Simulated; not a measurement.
The same group exchange along the group F, Cl, Br.

Gas-phase electronic energies from the program, PBE0-D4/def2-TZVP geometries. CCSD(T)/CBS adds triple-zeta CCSD(T) − MP2 to the extrapolated MP2 energy (def2 sets, frozen cores). This one scheme is used for every species. Functionals use def2-TZVPP. def2 core potentials past Kr. For Br, In outer-core shells are correlated without core-valence functions, which leaves a few kJ/mol of doubt a bond. Scalar relativity is left out up to krypton. Each species was taken in one conformer, which may not be the lowest. Close contacts that the SMILES don't draw, and that count in the energies: Cl···B 2.22 Å in `B[SiH2]CCl`.

| reaction | PBE0-D4 (kJ/mol) | CCSD(T)/CBS(def2) (kJ/mol) |
| --- | --- | --- |
| `B[SiH2]CF` + `[InH3]` → `B[SiH2][CH2][InH2]` + H–F | -104 | -125 |
| `B[SiH2]CCl` + `[InH3]` → `B[SiH2][CH2][InH2]` + HCl | -56 | -78 |
| `B[SiH2]CBr` + `[InH3]` → `B[SiH2][CH2][InH2]` + HBr | -55 | -66 |

Largest T1 diagnostic: 0.014, for `[InH3]`.

Wall-clock times of runs on species here: CCSD(T)/def2-TZVPP single point (8 runs), 0.25 s to 2.4 min each. They ran on 2 to 4 threads of various AMD EPYC and Arm Neoverse processors (where recorded). Some shared hosts; development build.
